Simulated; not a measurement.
Species: Cm. Configuration: [Rn] 5f7 7s2 7p1 (not the ground configuration).

All-electron calculation, scalar-relativistic Kohn-Sham, BLYP, spin-polarised, spherical densities, finite nucleus; open shells are filled with parallel spins first (spin-orbit coupling, left out, can overturn this in heavy ions); Fermi nuclear charge, rms radius 5.8153 fm. Program: a radial shooting solver on a logarithmic mesh with Libxc functionals.

Energy parts (hartree):
| part | energy |
|---|---|
| total | -31200.7633 |
| kinetic | 37335.7996 |
| electron-nucleus | -79548.6164 |
| Hartree | 11523.1773 |
| exchange-correlation | -511.1237 |

Orbitals (lengths in bohr, moments of r in powers of bohr; <r^-3> diverges for s and p1/2; r(90%) holds 90 % of the orbital's charge):
orbital	occ.	eigenvalue (hartree)	r(90%)	<r^-3>
1s up	1	-4730.168	0.0238	-
1s down	1	-4730.168	0.0238	-
2s up	1	-899.3934	0.0841	-
2s down	1	-899.3925	0.0841	-
2p up	3	-736.0945	0.0830	57060
2p down	3	-736.0935	0.0830	57060
3s up	1	-230.3660	0.204	-
3s down	1	-230.3355	0.204	-
3p up	3	-185.4771	0.215	14070
3p down	3	-185.4450	0.215	14070
3d up	5	-148.9349	0.203	1502
3d down	5	-148.9097	0.203	1502
4s up	1	-60.29628	0.427	-
4s down	1	-60.27636	0.427	-
4p up	3	-45.65049	0.467	3786
4p down	3	-45.63388	0.467	3784
4d up	5	-31.75782	0.495	371.5
4d down	5	-31.73939	0.495	371.3
4f up	7	-17.36024	0.505	84.55
4f down	7	-17.33089	0.504	84.54
5s up	1	-13.83490	0.865	-
5s down	1	-13.73827	0.863	-
5p up	3	-9.21756	0.985	937.6
5p down	3	-9.09280	0.982	947.3
5d up	5	-4.58216	1.17	76.31
5d down	5	-4.43387	1.17	77.21
5f up	7	-0.38725	1.92	8.649
5f down	0	-0.24451	2.05	8.293
6s up	1	-2.19274	1.90	-
6s down	1	-2.05776	1.93	-
6p up	3	-1.07515	2.40	153.2
6p down	3	-0.97818	2.46	143.1
7s up	1	-0.21899	5.27	-
7s down	1	-0.19614	5.41	-
7p up	1	-0.07097	7.98	10.69
7p down	0	-0.05551	8.56	9.625

The highest occupied level is 7p up at -1.931 eV. The configuration is held as typed, so some empty levels lie below it. The spin density at the nucleus is -8.74 e/bohr^3 (1s -0.08, 2s -3.09, 3s -23.29, 4s 22.39, 5s -88.78, 6s 72.00, 7s 12.11). The electron density at the nucleus is 9.655e+06 e/bohr^3 (large components only). Spin moment in Bohr magnetons: 8. The density falls to 0.001 e/bohr^3 at r = 5.48 bohr. Summed over all electrons, <r^2> = 114.2 bohr^2, which gives a Langevin (diamagnetic) susceptibility term of -90.5 x 10^-6 cm^3/mol.

Run time: the calculation behind this needed 0.37 s of wall time on one thread (processor not recorded).
